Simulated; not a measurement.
`N[Si](N)(Cl)Br` + `CC` → `CC[Si](N)(N)Cl` + HBr  (formal exchange of groups at the Si–Br bond)

Calculated with an electronic-structure code (gas phase, PBE0-D4/def2-TZVP geometries, no zero-point term in ΔE). CCSD(T)/CBS adds triple-zeta CCSD(T) − MP2 to the extrapolated MP2 energy (def2 sets, frozen cores). This one scheme is used for every species. DFT in def2-TZVPP. For Br outer-core shells are correlated without core-valence functions, which leaves a few kJ/mol of doubt a bond. Scalar relativity is left out up to krypton. One conformer a species, not always the lowest.

Q: Is it downhill or uphill in electronic energy at CCSD(T)/CBS, and by how much? (Best estimate.)

A: The calculation gave: Uphill: ΔE = +24.5 kcal/mol.

Q: What do these levels give: PBE0-D4, PBE, HF/def2-TZVPP, SCS-MP2/def2-TZVPP, CCSD(T)/def2-TZVPP, HF/def2-QZVPP? (Estimate.)

A: the program gave: PBE0-D4 24.7, PBE 25.0, HF/def2-TZVPP 27.3, SCS-MP2/def2-TZVPP 24.7, CCSD(T)/def2-TZVPP 23.3, HF/def2-QZVPP 27.2 kcal/mol.

Largest T1 diagnostic among the species: 0.009.

In def2-TZVPP, CCSD(T) changes the Hartree–Fock value by −4.0 kcal/mol (the triples alone add −0.3 kcal/mol) and MP2 changes it by −2.5 kcal/mol. The D4 term adds −1.1 kcal/mol with B3LYP and −0.7 kcal/mol with PBE0; it sums over pairs of atoms, weighted by their polarisabilities, and B3LYP, whose exchange is more repulsive, gets the larger term.

B3LYP here is the variant with VWN-RPA as its local correlation; programs differ in this.

Wall-clock times of runs on species here (2 to 15 atoms): PBE0-D4/def2-TZVPP single point (4 runs), 0.5 to 4.3 s each on 2 to 4 threads, plus one NVIDIA H100 GPU for one of the runs; CCSD(T)/def2-QZVPP single point (2 runs), 6.5 s to 4.8 min each on 2 threads. They ran on AMD EPYC 7R13 or Arm Neoverse V1 (where recorded). Some hosts and some GPUs were shared, and the program was a development build.
